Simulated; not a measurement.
Reactions of C$_{2}$H$_{7}$BrGe (`C[CH]([GeH3])Br`).

Calculated with an electronic-structure code (gas phase, PBE0-D4/def2-TZVP geometries, no zero-point term in ΔE). CCSD(T)/CBS is the MP2 limit (def2-TZVPP, def2-QZVPP) plus CCSD(T) − MP2 in def2-TZVPP, frozen cores. For Br, Ge outer-core shells are correlated without core-valence functions, which leaves a few kJ/mol of doubt a bond. Scalar relativity is left out up to krypton. Each species was taken in one conformer, which may not be the lowest.

Problem. Order these by ΔE at CCSD(T)/CBS, lowest first. (Best estimate.)
A. `C[CH]([GeH3])Br` + `C[SiH2]F` → `C[SiH](F)[GeH3]` + `CCBr`
B. `C[CH]([GeH3])Br` + `C1=CN1` → `[GeH3][N]1C=C1` + `CCBr`
C. `C[CH]([GeH3])Br` + `O[SiH2]F` → `F[SiH2][O][GeH3]` + `CCBr`
D. `C[CH]([GeH3])Br` + CH₃NH₂ → `C[NH][GeH3]` + `CCBr`
E. `C[CH]([GeH3])Br` + `NBS` → `NB[S][GeH3]` + `CCBr`

Solution. E (-14.8 kcal/mol), C (-12.8 kcal/mol), A (-6.2 kcal/mol), D (-3.7 kcal/mol), B (-0.6 kcal/mol).

Largest T1 diagnostic: 0.013, for `[GeH3][N]1C=C1`.

Wall times of runs on species here: PBE0-D4/def2-TZVP vibrational analysis (11 runs), 23 s to 3 min each. They ran on 2 to 4 threads of various AMD EPYC, Arm Neoverse and Intel Xeon processors (where recorded). Some shared hosts; development build.
